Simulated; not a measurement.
Values are calculated unless marked as measured or tabulated.
All-electron atom: At3+ in [Hg] 6p2 (the NIST ground configuration).

Code: a radial shooting solver on a logarithmic mesh with Libxc functionals. Model: Dirac Kohn-Sham, PBE, spin-unpolarised, spherical densities, point nucleus; open shells fill j = l - 1/2 first.

Energy parts (hartree):
total: -22925.7291
kinetic: 27080.4499
electron-nucleus: -58261.0981
Hartree: 8669.7426
exchange-correlation: -414.8235

Orbitals (lengths in bohr, moments of r in powers of bohr; r(max) is where P^2 peaks):
orbital  occ.  eigenvalue (hartree)       <r^4>      <r^2>    r(max)
1s1/2       2             -3520.138   2.949e-07  0.0003248  0.009289
2s1/2       2             -638.4155  0.00004160   0.004850   0.05453
2p1/2       2             -613.8519  0.00002434   0.003395   0.03964
2p3/2       4             -518.2749  0.00004102   0.004571   0.04771
3s1/2       2             -156.5496    0.001493    0.03139    0.1535
3p1/2       2             -145.4541    0.001286    0.02843    0.1428
3p3/2       4             -123.9070    0.001886    0.03470    0.1590
3d3/2       4             -105.9042    0.001222    0.02633    0.1231
3d5/2       6             -101.3752    0.001368    0.02801    0.1275
4s1/2       2             -37.68864     0.03191     0.1489    0.3439
4p1/2       2             -32.82499     0.03330     0.1503    0.3409
4p3/2       4             -27.44398     0.04773     0.1802    0.3733
4d3/2       4             -19.57866     0.05335     0.1847    0.3632
4d5/2       6             -18.57560     0.05923     0.1947    0.3729
4f5/2       6              -8.32732     0.07881     0.2044    0.3254
4f7/2       8              -8.08863     0.08325     0.2101    0.3298
5s1/2       2              -7.89899      0.6917     0.6971    0.7369
5p1/2       2              -6.16307      0.8951     0.7837    0.7675
5p3/2       4              -5.06641       1.326     0.9521    0.8420
5d3/2       4              -2.59950       3.006      1.375    0.9493
5d5/2       6              -2.45435       3.423      1.466    0.9770
5f5/2       0              -0.47068       185.6      9.957     2.229
5f7/2       0              -0.46684       194.2      10.22     2.278
6s1/2       2              -1.70664       21.30      3.846     1.682
6p1/2       2              -1.27659       36.92      5.015     1.887
6p3/2       0              -1.12425       54.16      6.096     2.089
6d3/2       0              -0.63554       204.1      11.76     2.871
6d5/2       0              -0.62091       222.4      12.30     2.951
7s1/2       0              -0.63496       415.6      17.40     3.780

The highest occupied level is 6p1/2 at -34.738 eV. Summed over all electrons, <r^2> = 45.49 bohr^2, which gives a Langevin (diamagnetic) susceptibility term of -36 x 10^-6 cm^3/mol. For comparison, the ionisation energy in NIST's Atomic Spectra Database is 39.650 eV (semi-empirical). In exact Kohn-Sham theory the highest level is minus the ionisation energy, but local and semilocal functionals leave it too shallow, through self-interaction and a potential that decays too fast; potentials with the right tail come closer.

Beside tabulated values, note that spin-unpolarised runs miss the spin-polarisation part of the exchange energy of open shells.

The run behind this took 0.2 s on one thread (processor not recorded).
